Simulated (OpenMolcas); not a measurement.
Levels of Rn²⁺ by method

| Item | Value |
| --- | --- |
| Program | OpenMolcas 26.06 |
| Basis | ANO-RCC-VTZP [8s7p5d3f2g] |
| Scalar Hamiltonian | DKH2, point nucleus |
| Active space | 6 electrons in 9 orbitals (RAS2 6s 6p; RAS3 6d, at most 2 electrons) |
| State averaging | 2S+1 = 3 even, 3 roots; 2S+1 = 1 even, 6 roots; 2S+1 = 3 odd, 3 roots; 2S+1 = 1 odd, 3 roots |
| Spin-orbit coupling | RASSI with atomic mean-field integrals over the reference wave functions, term energies averaged over their components |

Methods on the same reference wave functions:
A. RASSCF
B. SS-RASPT2, IPEA 0.25 Eh, imaginary shift 0.1 Eh (closed shells correlated: 5d)
C. XMS-RASPT2, IPEA 0.25 Eh, imaginary shift 0.1 Eh (closed shells correlated: 5d)

Energies in cm⁻¹ above 6s² 6p⁴ ³P₂.

| Level | A | B | C |
| --- | --- | --- | --- |
| 6s² 6p⁴ ³P₂ | 0.0 | 0.0 | 0.0 |
| 6s² 6p⁴ ³P₀ [55 %] | 11594 | 11480 | 11680 |
| 6s² 6p⁴ ³P₁ | 26372 | 26770 | 26750 |
| 6s² 6p⁴ ¹D₂ | 34536 | 33430 | 33470 |
| 6s² 6p⁴ ¹S₀ [55 %] | 66920 | 66690 | 66940 |

Between B and C the level of the table that moves most is 6s² 6p⁴ ¹S₀ [55 %], by 250 cm-1 (lowest in B, highest in C). Moves below CASPT2's spread within the term are not significant.

From A to B the spin-free energies of the other terms of 6s² 6p⁴ shown, above ³P, scale by factors of 0.83 to 0.96.

The lowest spin-free term lies below A's lowest term by 0.499 hartree in B, 0.501 hartree in C.

CASPT2 breaks the degeneracy within a term, and the mean is taken; among the terms shown or strongly mixed into the levels shown the widest spread is 79 cm-1 (6s² 6p⁴ ¹D, C). The run also gave levels led by 6s² 6p³ 6d, which use shells meant for correlation; these and all levels above them are left out. Spin-orbit splittings of 6p shells tend to come out small when the coupling is added on scalar orbitals. Only configurations of the active space appear. The table leaves out levels that lie high or whose names do not pair safely across all columns.

A share in square brackets marks a mixed level and gives the weight of the term that names it, the lowest over the columns.

Cost: 3 timed runs behind this took 15 to 53 s of wall time each, on one thread (processor not recorded).
